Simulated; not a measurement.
The titanium ion Ti3+, configuration [Ar] 3d1.

Calculated with a radial shooting solver on a logarithmic mesh with Libxc functionals: non-relativistic Kohn-Sham, BLYP, spin-polarised, spherical densities, point nucleus; open shells are filled with parallel spins first.

Energy parts (Ry):
total: -1695.18831
kinetic: 1693.80877
electron-nucleus: -3968.51555
Hartree: 661.72936
exchange-correlation: -82.21090

Orbitals (lengths in bohr, moments of r in powers of bohr; <r^-3> diverges for s and p1/2; r(max) is where P^2 peaks; r(90%) holds 90 % of the orbital's charge):
1s up: occ. 1; eigenvalue (Ry) -358.0906; r(max) 0.04613; r(90%) 0.125
1s down: occ. 1; eigenvalue (Ry) -358.0911; r(max) 0.04613; r(90%) 0.125
2s up: occ. 1; eigenvalue (Ry) -41.53381; r(max) 0.2714; r(90%) 0.509
2s down: occ. 1; eigenvalue (Ry) -41.50710; r(max) 0.2713; r(90%) 0.509
2p up: occ. 3; eigenvalue (Ry) -35.11365; <r^-3> 258.0; r(max) 0.2204; r(90%) 0.478
2p down: occ. 3; eigenvalue (Ry) -35.09315; <r^-3> 258.3; r(max) 0.2204; r(90%) 0.478
3s up: occ. 1; eigenvalue (Ry) -6.94358; r(max) 0.8698; r(90%) 1.49
3s down: occ. 1; eigenvalue (Ry) -6.86099; r(max) 0.8698; r(90%) 1.49
3p up: occ. 3; eigenvalue (Ry) -5.23205; <r^-3> 31.28; r(max) 0.8936; r(90%) 1.62
3p down: occ. 3; eigenvalue (Ry) -5.15113; <r^-3> 31.17; r(max) 0.8938; r(90%) 1.62
3d up: occ. 1; eigenvalue (Ry) -2.59618; <r^-3> 2.617; r(max) 0.9173; r(90%) 2.08
3d down: occ. 0; eigenvalue (Ry) -2.52159; <r^-3> 2.588; r(max) 0.9194; r(90%) 2.11

The highest occupied level is 3d up at -35.323 eV. The density falls to 0.001 e/bohr^3 at r = 2.79 bohr. For comparison, the ionisation energy in NIST's Atomic Spectra Database is 43.267 eV (measured). In exact Kohn-Sham theory the highest level is minus the ionisation energy, but local and semilocal functionals leave it too shallow, through self-interaction and a potential that decays too fast; potentials with the right tail come closer. The spin density at the nucleus is -0.1982 e/bohr^3 (1s -0.0012, 2s -0.2770, 3s 0.0800), a Fermi contact field of -10.4 T.

The calculation behind this took 0.12 s on one thread (processor not recorded).
